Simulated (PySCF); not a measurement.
C5H10. Atoms are numbered in the order given.

```xyz
15

C      1.5951    -1.1697     0.2622
C      0.6481    -0.7219    -0.5635
C     -0.6030     0.0251    -0.1915
C     -0.6562     1.3614    -0.9358
C     -0.7874     0.2164     1.3065
H      1.5366    -1.0345     1.3457
H      2.4731    -1.6966    -0.1202
H      0.7753    -0.8915    -1.6411
H     -1.4499    -0.5848    -0.5629
H     -1.6098     1.8797    -0.7503
H     -0.5537     1.2233    -2.0234
H      0.1609     2.0223    -0.6046
H     -1.7368     0.7310     1.5177
H      0.0245     0.8293     1.7307
H     -0.7992    -0.7454     1.8412
```
Charge 0, spin multiplicity 1.

The structure is a stationary point at PBE0-D3(BJ)/def2-SVP. Other conformers were not sampled.

These are r2SCAN/def2-TZVP (PySCF) values and carry that method's errors.

Atomic charges (e):

```
atom    IAO  Mulliken  Löwdin  meta-Löwdin
----  -----  --------  ------  -----------
C1    -0.34     -0.28     [?]        -0.29
C2    -0.13     -0.15     [?]        -0.10
C3    -0.09      0.11   -0.31        -0.05
C4    -0.42     -0.34     [?]        -0.34
C5    -0.42     -0.37     [?]        -0.34
H6     0.14      0.11    0.12         0.12
H7     0.15      0.11    0.12         0.12
H8     0.14      0.10    0.14         0.11
H9     0.14      0.06    0.16         0.11
H10    0.14      0.10     [?]         0.11
H11    0.14      0.11     [?]         0.11
H12    0.14      0.11     [?]         0.11
H13    0.14      0.11     [?]         0.11
H14    0.14      0.11     [?]         0.11
H15    0.14      0.12     [?]         0.11
```

### Question
What belongs in the gaps? (An estimate is asked for; the answer gives what the named calculation found.)

### Answer

- C1, Löwdin: -0.22
- C2, Löwdin: -0.18
- C4, Löwdin: -0.28
- C5, Löwdin: -0.28
- H10, Löwdin: 0.12
- H11, Löwdin: 0.12
- H12, Löwdin: 0.12
- H13, Löwdin: 0.12
- H14, Löwdin: 0.12
- H15, Löwdin: 0.12

Computed Mayer and Wiberg (Löwdin basis) orders of the bonds:
```tsv
bond	Mayer	Wiberg
C1–C2	1.93	2.17
C2–C3	0.97	1.18
C3–C4	0.94	1.21
C3–C5	0.97	1.23
C1–H6	0.96	0.88
C1–H7	0.96	0.89
C2–H8	0.96	0.82
C3–H9	0.94	0.77
C4–H10	0.97	0.90
C4–H11	0.98	0.90
C4–H12	0.97	0.90
C5–H13	0.98	0.90
C5–H14	0.97	0.90
C5–H15	0.97	0.90
```
